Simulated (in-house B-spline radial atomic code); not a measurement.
Configurations of Cm5+, with energies counted from [Rn] (5f5/2)5. Computed with a B-spline radial code for spherical atoms: Dirac-Hartree-Fock, average of each configuration as written, Fermi nucleus of rms radius 5.81532 fm. Energies include first-order Breit, QED and recoil terms.

Occupations are held fixed; configurations that lie above the ionisation limit could autoionise.

```json
{"configuration": "[Rn] (5f5/2)4 (5f7/2)1", "E - E(ref) (eV)": "2.9212", "highest orbital": "5f7/2", "its <r> (bohr)": "1.11"}
{"configuration": "[Rn] (5f7/2)5", "E - E(ref) (eV)": "8.2375", "highest orbital": "5f7/2", "its <r> (bohr)": "1.102"}
{"configuration": "[Rn] (5f7/2)4 9s1", "E - E(ref) (eV)": "59.539", "highest orbital": "9s1/2", "its <r> (bohr)": "7.078"}
{"configuration": "[Xe] 4f14 5d10 (5f5/2)4 (5f7/2)1 6s2 (6p1/2)2 (6p3/2)3 (10p1/2)1", "E - E(ref) (eV)": "71.041", "highest orbital": "10p1/2", "its <r> (bohr)": "10.73"}
{"configuration": "[Xe] 4f14 (5d3/2)3 (5d5/2)6 (5f5/2)5 6s2 6p6 (7g9/2)1", "E - E(ref) (eV)": "192.89", "highest orbital": "7g9/2", "its <r> (bohr)": "10.14"}
{"configuration": "[Xe] 4f14 (5d3/2)3 (5d5/2)6 (5f5/2)4 (5f7/2)1 6s2 6p6 (9g7/2)1", "E - E(ref) (eV)": "198.57", "highest orbital": "9g7/2", "its <r> (bohr)": "17.84"}
```

Q: Order these further configurations by energy, lowest first.
A. [Rn] (5f5/2)3 (5f7/2)2
B. [Rn] (5f5/2)2 (5f7/2)2 (7p1/2)1
C. [Xe] 4f14 (5d3/2)3 (5d5/2)6 (5f7/2)5 6s2 6p6 (8g7/2)1
D. [Rn] (5f5/2)3 (5f7/2)1 (8p3/2)1
E. [Rn] (5f5/2)4 (8d5/2)1

A: A (5.2072 eV), B (34.717 eV), D (50.569 eV), E (52.547 eV), C (196.96 eV).

Q: How far above the reference does [Xe] 4f14 (5d3/2)3 (5d5/2)6 (5f5/2)5 6s2 6p6 (10d5/2)1 lie?

A: 193.92 eV; its least bound orbital is 10d5/2 with <r> = 12.87 bohr.

Q: How far above the reference does [Xe] 4f14 5d10 (5f5/2)2 (5f7/2)3 6s2 (6p1/2)2 (6p3/2)3 10s1 lie?

A: 74.367 eV; its least bound orbital is 10s1/2 with <r> = 10.03 bohr.

Cost: 14 timed runs behind this took 1.4 to 1.9 s of wall time each (median 1.7 s), on one thread (processor not recorded).
